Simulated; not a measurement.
Relaxation of a periodic cell of 13 atoms, Nb4CuS8 (surface 2H-NbS2 monolayer, adsorbate Cu), to a largest force component of 0.03 eV/Å in at most 60 steps.

Level of theory: DFT PBE-D3(BJ), scalar-relativistic, plane waves, PAW. Settings: cutoff 420 eV, k mesh 3x3x1, fermi-dirac smearing 0.15 eV, no spin polarisation.

```xyz
13
Lattice="6.7000 0.0000 0.0000 -3.3500 5.8024 0.0000 0.0000 0.0000 14.1500" Properties=species:S:1:pos:R:3
Nb 0.000 0.000 2.575
S 1.675 0.967 4.150
S 1.675 0.967 1.000
Nb -1.675 2.901 2.575
S 0.000 3.868 4.150
S 0.000 3.868 1.000
Nb 3.350 0.000 2.575
S 5.025 0.967 4.150
S 5.025 0.967 1.000
Nb 1.675 2.901 2.575
S 3.350 3.868 4.150
S 3.350 3.868 1.000
Cu -1.711 2.880 5.640
```

Where does it end, and by what steps?

The run converged. Limits of this set-up: coarse k mesh, slab without dipole correction, odd electron count without spin. After 4 steps the energy has fallen by 0.531 eV; Cu13 moved furthest, 0.42 Å.

```
step  energy less start (eV)  largest force component (eV/Å)  accepted
   0                  0.0000                           1.787       yes
   1                 -0.3324                           1.320       yes
   2                 -0.5203                           0.259       yes
   3                 -0.5300                           0.102       yes
   4                 -0.5306                           0.005       yes
```

```xyz
13
Lattice="6.7000 0.0000 0.0000 -3.3500 5.8024 0.0000 0.0000 0.0000 14.1500" Properties=species:S:1:pos:R:3
Nb 0.033 0.019 2.606
S 1.672 0.965 4.193
S 1.672 0.965 1.032
Nb -1.678 2.900 2.539
S 0.029 3.885 4.175
S 0.013 3.876 1.068
Nb 3.311 0.019 2.606
S 5.022 0.928 4.175
S 5.022 0.948 1.068
Nb 1.672 2.858 2.606
S 3.315 3.885 4.175
S 3.332 3.876 1.068
Cu -1.678 2.899 5.226
```

Whether the end is a true minimum wasn't checked by a vibrational analysis.

The run took 35 s on 2 threads of Arm Neoverse V2 (shared host), peak memory 0.85 GiB.
